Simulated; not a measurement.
Isolated molecules relaxed with PBE0-D4/def2-TZVP; ΔE leaves out vibrations. CCSD(T)/CBS is the MP2 limit (def2-TZVPP, def2-QZVPP) plus CCSD(T) − MP2 in def2-TZVPP, frozen cores. This one scheme is used for every species. Functionals use def2-TZVPP. B3LYP here is the variant with VWN-RPA as its local correlation; programs differ in this. HSE06 is defined as in plane-wave codes. Elements past krypton have def2 core potentials. For Br, Sn outer-core shells are correlated without core-valence functions, which leaves a few kJ/mol of doubt a bond. Scalar relativity is left out up to krypton. Each species was taken in one conformer, which may not be the lowest.

`[CH3][Sn]([OH])([OH])[OH]` + HBr → `[OH][Sn]([OH])([OH])[Br]` + CH₄  (ligand exchange at the Sn–C bond)

`[CH3][Sn]([OH])([OH])[OH]`:

Z-matrix (Å, degrees):
```
C
Sn 1 2.109
H 1 1.089 2 109.1
H 1 1.089 2 109.0 3 120.0
H 1 1.089 2 108.9 3 -120.0
O 2 1.959 1 112.5 3 -30.3
O 2 1.960 1 112.6 3 -150.3
O 2 1.960 1 112.6 3 89.7
H 6 0.961 2 111.8 1 -130.0
H 7 0.961 2 111.8 1 -130.0
H 8 0.961 2 111.8 1 -129.9
```

HBr:

Z-matrix (Å, degrees):
```
Br
H 1 1.420
```

`[OH][Sn]([OH])([OH])[Br]`:

```xyz
8

O    -1.416    0.692   -0.929
Sn    0.173    0.160    0.051
O    -0.313   -1.318    1.211
O     1.559   -0.540   -1.104
Br    1.025    2.129    1.238
H    -1.504    1.646   -1.007
H    -1.235   -1.293    1.482
H     1.710   -1.476   -0.941
```

CH₄:

```xyz
5

C     0.000    0.000    0.000
H    -0.542    0.820    0.471
H     0.003    0.140   -1.081
H    -0.487   -0.944    0.243
H     1.026   -0.015    0.367
```

| level | ΔE (kJ/mol) | difference from CCSD(T)/CBS |
| --- | --- | --- |
| LDA (SPW92) | -97.6 | 7.8 |
| PBE-D4 | -106.3 | -0.9 |
| revPBE-D4 | -106.7 | -1.3 |
| BLYP-D4 | -108.5 | -3.1 |
| r2SCAN-D4 | -112.7 | -7.3 |
| B97M-V | -115.8 | -10.4 |
| PBE0-D4 | -108.4 | -3.0 |
| B3LYP-D4 | -110.0 | -4.6 |
| r2SCANh-D4 | -112.5 | -7.1 |
| r2SCAN0-D4 | -112.3 | -6.9 |
| HSE06-D4 | -108.9 | -3.5 |
| CAM-B3LYP-D4 | -105.8 | -0.4 |
| ωB97X-V | -106.3 | -0.9 |
| B2PLYP | -107.8 | -2.4 |
| PBE-QIDH | -107.6 | -2.2 |
| PBE | -105.9 | -0.5 |
| revPBE | -107.5 | -2.1 |
| BLYP | -107.8 | -2.4 |
| r2SCAN | -112.9 | -7.5 |
| PBE0 | -108.0 | -2.6 |
| B3LYP | -109.0 | -3.6 |
| r2SCANh | -112.6 | -7.2 |
| r2SCAN0 | -112.3 | -6.9 |
| HSE06 | -108.4 | -3.0 |
| BHLYP | -112.7 | -7.3 |
| CAM-B3LYP | -105.1 | 0.3 |
| LC-ωPBE | -102.4 | 3.0 |
| RPA@PBE/def2-TZVPP | -94.4 | 11.0 |
| HF/def2-SVP | -116.4 | -11.0 |
| CCSD/def2-SVP | -109.1 | -3.7 |
| CCSD(T)/def2-SVP | -109.0 | -3.6 |
| HF/def2-TZVPP | -121.8 | -16.4 |
| MP2/def2-TZVPP | -101.5 | 3.9 |
| SCS-MP2/def2-TZVPP | -102.4 | 3.0 |
| CCSD/def2-TZVPP | -99.5 | 5.9 |
| MP2/def2-QZVPP | -105.4 | 0.0 |
| SCS-MP2/def2-QZVPP | -106.2 | -0.8 |
| HF/CBS(def2) | -122.7 | -17.3 |
| MP2/CBS(def2) | -107.9 | -2.5 |
| CCSD/CBS(def2) | -105.9 | -0.5 |
| CCSD(T)/CBS | -105.4 | 0 |

Largest T1 diagnostic among the species: 0.013.

In def2-TZVPP, CCSD(T) changes the Hartree–Fock value by +22.8 kJ/mol (the triples alone add +0.5 kJ/mol) and MP2 changes it by +20.3 kJ/mol. At CCSD(T), def2-SVP lies −3.6 kJ/mol from the extrapolated value and def2-TZVPP +6.4 kJ/mol. Leaving LDA and LC-ωPBE aside and taking each functional with its dispersion term where it has one, the values, not all of them listed here, spread over 10.5 kJ/mol, from B97M-V to ωB97M-V. LDA lies +8.3 kJ/mol from PBE without D4.

CCSD(T)/CBS has its own doubt, a few kJ/mol and more with outer-core shells, so smaller differences from it don't rank the levels.

Wall-clock times of runs on species here (2 to 11 atoms): revPBE-D4/def2-TZVPP single point (4 runs), 0.25 to 7.5 s each on 2 to 4 threads; CCSD(T)/def2-QZVPP single point (2 runs), 4.8 to 6.5 s each on 2 threads; r2SCAN0-D4/def2-TZVPP single point (4 runs), 0.5 to 14 s each on 2 to 4 threads; B97M-V/def2-TZVPP single point (4 runs), 1 to 20 s each on 2 to 4 threads; wB97M-V/def2-TZVPP single point (4 runs), 0.9 to 39 s each on 2 to 4 threads; CCSD(T)/def2-TZVPP single point (4 runs), 0.55 s to 12 min each on 2 to 4 threads. They ran on various AMD EPYC and Intel Xeon processors (where recorded). Some hosts were shared, and the program was a development build.
